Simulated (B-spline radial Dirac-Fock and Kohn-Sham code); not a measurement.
**Magnetic form factor of the 4d shell of Db⁶¹⁺**

System: Db⁶¹⁺ in the configuration [Kr] 4d8 (predicted ground configuration).

The run's input, task.json:

```json
{"items": [{
  "Z": 105,
  "q": 61,
  "cfg": [[1, 0, 2], [2, 0, 2], [2, 1, 6], [3, 0, 2], [3, 1, 6], [3, 2, 10], [4, 0, 2], [4, 1, 6], [4, 2, 8]],
  "A": 268,
  "rrms": 5.9599,
  "do": ["scatter"],
  "s": [0.0, 0.05, 0.06, 0.08, 0.1, 0.12, 0.15, 0.19, 0.23, 0.28, 0.35, 0.43, 0.54, 0.66, 0.82, 1.02, 1.26, 1.56, 1.93, 2.38, 2.95, 3.65, 4.52],
  "pz": [0, 0.1, 0.15, 0.21, 0.31, 0.45, 0.66, 0.97, 1.4, 2.1, 3.0, 4.4, 6.4, 9.3, 14.0, 20.0, 29.0, 42.0, 62.0, 90.0, 130.0],
  "hv_scatter": [1000, 5000, 10000, 17479.3, 20000, 200000, 500000, 1000000]
}]}
```

Launch: `python xray_run.py task.json out`

Level of theory: Dirac-Fock densities; a B-spline atomic structure program. ⟨j_K⟩ is the integral of the 4d radial density with the spherical Bessel function j_K(4πsr), s = sin θ/λ.

```
s (Å⁻¹)    ⟨j0⟩    ⟨j2⟩    ⟨j4⟩
      0  1.0000  0.0000  0.0000
   0.05  0.9986  0.0006  0.0000
   0.06  0.9979  0.0008  0.0000
   0.08  0.9963  0.0015  0.0000
    0.1  0.9943  0.0023  0.0000
   0.12  0.9918  0.0033  0.0000
   0.15  0.9872  0.0051  0.0000
   0.19  0.9795  0.0082  0.0000
   0.23  0.9701  0.0119  0.0001
   0.28  0.9559  0.0175  0.0001
   0.35  0.9319  0.0269  0.0003
   0.43  0.8987  0.0397  0.0006
   0.54  0.8445  0.0602  0.0014
   0.66  0.7758  0.0855  0.0031
   0.82  0.6732  0.1212  0.0068
   1.02  0.5368  0.1644  0.0146
   1.26  0.3772  0.2062  0.0290
   1.56  0.2076  0.2335  0.0535
```

Radial moments of the shell: ⟨r²⟩ = 0.07782, ⟨r⁴⟩ = 0.008854, ⟨r⁶⟩ = 0.001318 in powers of bohr.

Values without a named source are computed, but for edge energies of neutral atoms, which are taken from tables.
